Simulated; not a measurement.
Spin polarisation of the 6d2 shell in Th. Start: [Rn] 6d(up 1, down 1) 7s2; electrons of 6d are moved from spin down to spin up, other shells keep equal spins. All-electron calculation, scalar-relativistic Kohn-Sham, SCAN, spin-polarised, spherical densities, finite nucleus; meta-GGA in the generalised Kohn-Sham scheme; Fermi nuclear charge, rms radius of each element as measured or else 0.836 A^(1/3) + 0.57 fm. Program: a radial shooting solver on a logarithmic mesh with Libxc functionals.

moment (Bohr magnetons),E - E(0) (eV),e(6d up) (eV),e(6d down) (eV),7s down minus up (eV),6p down minus up (eV),6s down minus up (eV)
0,0.000,-3.059,-3.059,0.000,0.000,0.000
0.5,-0.040,-3.211,-2.891,0.407,-0.023,-0.091
1,-0.167,-3.349,-2.619,0.649,-0.025,-0.166
1.5,-0.397,-3.471,-2.369,0.909,0.014,-0.192

At moment 1.5 the spin-polarisation energy is -0.397 eV and the 6d exchange splitting 1.101 eV, that is 0.734 eV per Bohr magneton; E = -I m^2/4 would give I = 0.706 eV.

Run times: 5 timed runs behind this took 0.44 to 0.98 s of wall time each (median 0.6 s), on one thread (processor not recorded).
